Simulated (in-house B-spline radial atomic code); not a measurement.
Orbital energies and mean radii along the 15-electron series, configuration [Ne] 3s2 3p3. The effective charge is n√(-2ε), a non-relativistic measure. Computed with a B-spline radial code for spherical atoms: non-relativistic Hartree-Fock, average of the configuration, point nuclei.

This level leaves out relativity, spin-orbit splitting included, which matters for heavy ions.

```json
{"ion": "Fm85+", "Z": "100", "energy of 3p (Eh)": "-440.88", "mean radius of 3p (bohr)": "0.13613", "energy of 2s (Eh)": "-1070.66", "mean radius of 2s (bohr)": "0.062217", "energy of 3s (Eh)": "-448.44", "mean radius of 3s (bohr)": "0.14499", "energy of 2p (Eh)": "-1049.75", "mean radius of 2p (bohr)": "0.052447", "effective charge of 3p": "89.083"}
{"ion": "Md86+", "Z": "101", "energy of 3p (Eh)": "-450.85", "mean radius of 3p (bohr)": "0.13466", "energy of 2s (Eh)": "-1093.92", "mean radius of 2s (bohr)": "0.061579", "energy of 3s (Eh)": "-458.49", "mean radius of 3s (bohr)": "0.14345", "energy of 2p (Eh)": "-1072.79", "mean radius of 2p (bohr)": "0.051902", "effective charge of 3p": "90.085"}
{"ion": "No87+", "Z": "102", "energy of 3p (Eh)": "?", "mean radius of 3p (bohr)": "?", "energy of 2s (Eh)": "?", "mean radius of 2s (bohr)": "?", "energy of 3s (Eh)": "?", "mean radius of 3s (bohr)": "?", "energy of 2p (Eh)": "?", "mean radius of 2p (bohr)": "?", "effective charge of 3p": "?"}
{"ion": "Lr88+", "Z": "103", "energy of 3p (Eh)": "?", "mean radius of 3p (bohr)": "?", "energy of 2s (Eh)": "?", "mean radius of 2s (bohr)": "?", "energy of 3s (Eh)": "?", "mean radius of 3s (bohr)": "?", "energy of 2p (Eh)": "?", "mean radius of 2p (bohr)": "?", "effective charge of 3p": "?"}
{"ion": "Rf89+", "Z": "104", "energy of 3p (Eh)": "-481.41", "mean radius of 3p (bohr)": "0.13044", "energy of 2s (Eh)": "-1165.22", "mean radius of 2s (bohr)": "0.05974", "energy of 3s (Eh)": "-489.3", "mean radius of 3s (bohr)": "0.13902", "energy of 2p (Eh)": "-1143.42", "mean radius of 2p (bohr)": "0.050335", "effective charge of 3p": "93.088"}
```

Problem. Fill in the row of No87+.

Solution. energy of 3p (Eh): -460.92; mean radius of 3p (bohr): 0.13323; energy of 2s (Eh): -1117.44; mean radius of 2s (bohr): 0.060954; energy of 3s (Eh): -468.65; mean radius of 3s (bohr): 0.14194; energy of 2p (Eh): -1096.09; mean radius of 2p (bohr): 0.051369; effective charge of 3p: 91.086.

Problem. Fill in the row of Lr88+.

Solution. energy of 3p (Eh): -471.11; mean radius of 3p (bohr): 0.13182; energy of 2s (Eh): -1141.2; mean radius of 2s (bohr): 0.060341; energy of 3s (Eh): -478.92; mean radius of 3s (bohr): 0.14046; energy of 2p (Eh): -1119.63; mean radius of 2p (bohr): 0.050847; effective charge of 3p: 92.087.

Problem. How does the screening of 3p change?

Solution. Z less the effective charge goes from 10.92 at Z = 100 to 10.91 at Z = 104.

Time and hardware: 5 timed runs behind this took 0.03 to 0.04 s of wall time each (median 0.03 s), on one thread (processor not recorded).
